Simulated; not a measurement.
Reaction (redistribution): `O[SiH2]O[SiH](Cl)Cl` + `C[SiH](O)[SiH2]O` → `O[SiH2][SiH](Cl)Cl` + `C[SiH](O)O[SiH2]O`

Isolated molecules relaxed with PBE0-D4/def2-TZVP; ΔE leaves out vibrations. CBS: MP2 limit from def2 TZ/QZ plus the TZ coupled-cluster correction, frozen cores. Functionals use def2-TZVPP. B3LYP here is the variant with VWN-RPA as its local correlation; programs differ in this. Each species was taken in one conformer, which may not be the lowest.

| level | ΔE (kcal/mol) | difference from CCSD(T)/CBS |
| --- | --- | --- |
| PBE-D4 | -3.7 | -0.1 |
| r2SCAN-D4 | -3.8 | -0.2 |
| PBE0-D4 | -3.6 | 0.0 |
| B3LYP-D4 | -3.6 | 0.0 |
| ωB97M-V | -3.6 | 0.0 |
| B2PLYP | -3.6 | 0.0 |
| PBE | -3.7 | -0.1 |
| PBE0 | -3.7 | -0.1 |
| B3LYP | -3.7 | -0.1 |
| HF/def2-TZVPP | -3.6 | 0.0 |
| SCS-MP2/def2-TZVPP | -3.3 | 0.3 |
| CCSD/def2-TZVPP | -3.4 | 0.2 |
| HF/def2-QZVPP | -3.5 | 0.1 |
| HF/CBS(def2) | -3.5 | 0.1 |
| MP2/CBS(def2) | -3.5 | 0.1 |
| CCSD/CBS(def2) | -3.6 | 0.0 |
| CCSD(T)/CBS | -3.6 | 0 |

Largest T1 diagnostic among the species: 0.012.

CCSD(T)/CBS has its own doubt, a few kJ/mol and more with outer-core shells, so smaller differences from it don't rank the levels.

Wall times of runs on species here (9 to 14 atoms): PBE-D4/def2-TZVPP single point (4 runs), 3 to 10 s each on 2 to 4 threads, plus one NVIDIA H100 GPU for 2 of the runs; PBE0-D4/def2-TZVP vibrational analysis, 2.4 min on 4 threads. They ran on AMD EPYC 7R13 or Arm Neoverse V2 (where recorded). Some hosts and some GPUs were shared, so the times are rough. The program was a development build.
